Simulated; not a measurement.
Reactions of C$_{3}$H$_{9}$FOSn, SMILES `CC[O][SnH]([CH3])[F]`.

Program: an electronic-structure code. Geometries: PBE0-D4/def2-TZVP. ΔE: electronic, gas phase. CBS: MP2 limit from def2 TZ/QZ plus the TZ coupled-cluster correction, frozen cores. This one scheme is used for every species. Functionals use def2-TZVPP. B3LYP here is the variant with VWN-RPA as its local correlation; programs differ in this. def2 core potentials past Kr. For Se, Sn outer-core shells are correlated without core-valence functions, which leaves a few kJ/mol of doubt a bond. Scalar relativity is left out up to krypton. Each species was taken in one conformer, which may not be the lowest.

| reaction | CCSD(T)/CBS(def2) (kJ/mol) |
| --- | --- |
| `CC[O][SnH]([CH3])[F]` + CH₃SH → `C[S][SnH]([CH3])[F]` + ethanol | -34 |
| `CC[O][SnH]([CH3])[F]` + `C=C(O)Cl` → `C=C(Cl)OCC` + `[CH3][SnH]([OH])[F]` | -15 |
| `CC[O][SnH]([CH3])[F]` + ethylene → `C=[CH][SnH]([CH3])[F]` + ethanol | ? |
| `CC[O][SnH]([CH3])[F]` + `N=C[SeH]` → `CC[Se]C=N` + `[CH3][SnH]([OH])[F]` | -55 |

Question: Fill in the missing values. (Best estimate.)

Answer: the program gave: `CC[O][SnH]([CH3])[F]` + ethylene → `C=[CH][SnH]([CH3])[F]` + ethanol: +45.4 kJ/mol.

Largest T1 diagnostic: 0.013, for `[CH3][SnH]([OH])[F]`.

Wall-clock times of runs on species here: PBE0-D4/def2-TZVP vibrational analysis (8 runs), 7.5 s to 2.8 min each. They ran on 2 to 4 threads of various AMD EPYC, Arm Neoverse and Intel Xeon processors (where recorded), plus one NVIDIA H100 GPU for one of the runs. Some shared hosts and GPUs; development build.
